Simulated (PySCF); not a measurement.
NO (SMILES [N]=O), doublet, geometry from GFN2-xTB.

The PySCF input:
```python
from pyscf import gto, scf, dft, solvent

mol = gto.M(
    atom='''
N    -0.00000000   -0.00000000   -0.61623737
O     0.00000000    0.00000000    0.53920770
''',
    basis='cc-pvdz',
    spin=1,
    verbose=3,
)

mf = dft.UKS(mol)
mf.xc = 'pbe'
mf = mf.PCM()
mf.with_solvent.method = 'IEF-PCM'
mf.with_solvent.eps = 7.4257
mf.kernel()
mf.analyze()
```

### Question
What does this run give for the nuclear repulsion energy, dipole moment, HOMO energy, number of basis functions, <S^2>?

### Answer

- nuclear repulsion energy = 25.6472 Eh
- dipole moment = 0.19 D
- HOMO energy = -3.93 eV
- number of basis functions = 28
- <S^2> = 0.751

These values belong to the state on which the SCF converged, which isn't shown to be the lowest.
